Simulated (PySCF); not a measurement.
**Distorted geometries of [WO(CN)4]−**

[WO(CN)4]− (doublet). PySCF 2.14.0, UKS r2SCAN, W def2-SVP with ECP60, O def2-SVP, C def2-SVP, N def2-SVP; non-relativistic Hamiltonian with scalar-relativistic core potentials where named; density fitting; no spin-orbit coupling. Relaxed geometry:

```xyz
10

W    -0.2864    0.0001    0.0724
O    -1.2688    0.0011    1.4549
C    -1.5081    0.0002   -1.6678
N    -2.2098    0.0006   -2.6064
C     1.7473   -0.0007    0.6807
N     2.8581   -0.0014    1.0538
C     0.1305    2.0016   -0.5029
N     0.3443    3.1167   -0.7933
C     0.1293   -2.0020   -0.5016
N     0.3463   -3.1161   -0.7931
```

**Question.** Order these distorted geometries by energy above the relaxed one, lowest first.
A.
```xyz
10

W    -0.2103   -0.0759    0.1018
O    -1.2965    0.0023    1.4216
C    -1.4667    0.0120   -1.6883
N    -2.2417    0.0076   -2.5687
C     1.7521    0.0169    0.7064
N     2.8613    0.0224    1.0446
C     0.0779    2.0070   -0.5079
N     0.3195    3.1681   -0.8145
C     0.1178   -2.0775   -0.5318
N     0.3693   -3.0830   -0.7663
```
B.
```xyz
10

W    -0.2898   -0.0255    0.0969
O    -1.2656   -0.1168    1.4748
C    -1.4484   -0.0652   -1.6416
N    -2.1815    0.0322   -2.5368
C     1.7016   -0.0054    0.6668
N     2.8565    0.0412    0.9808
C     0.0542    2.0193   -0.4990
N     0.4567    3.1842   -0.7454
C     0.1188   -1.9883   -0.6150
N     0.2804   -3.0757   -0.7847
```
C.
```xyz
10

W    -0.3291   -0.1668    0.2625
O    -1.2605    0.3000    1.4519
C    -1.4095    0.0581   -1.6363
N    -2.2415    0.0699   -2.7457
C     1.8498    0.0651    0.6139
N     2.6959   -0.2524    0.9655
C     0.2120    1.9007   -0.4366
N     0.3825    3.0515   -0.7170
C     0.0369   -1.6908   -0.5479
N     0.3463   -3.3353   -0.8134
```

**Answer.** B (0.74 eV), A (1.22 eV), C (13.27 eV).

**Question.** Which forces (eV/Å) act in the one that lies 13.27 eV up?

**Answer.** 
```
W     6.78   9.37  -9.53
O    -7.06   0.89   9.58
C    -7.32   0.05  -8.81
N     7.59  -0.05  10.01
C   -41.43  13.58 -15.85
N    40.81 -14.35  16.53
C    -0.01   1.81  -0.58
N    -0.35  -2.83   0.69
C     2.50 -15.70  -2.92
N    -1.51   7.22   0.88
```
Forces carry noise of the integration grid, about 0.01 to 0.03 eV/Å.

No frequency check is given that shows the relaxed geometry to be a minimum. Open shells may have lower solutions than the one found.

Timing: 4 timed runs behind this (inputs of 10 atoms) took 13 s to 8.8 min of wall time each, on 4 threads of Intel Xeon 6975P-C (Granite Rapids). The hosts were shared with other jobs, which can slow a run.
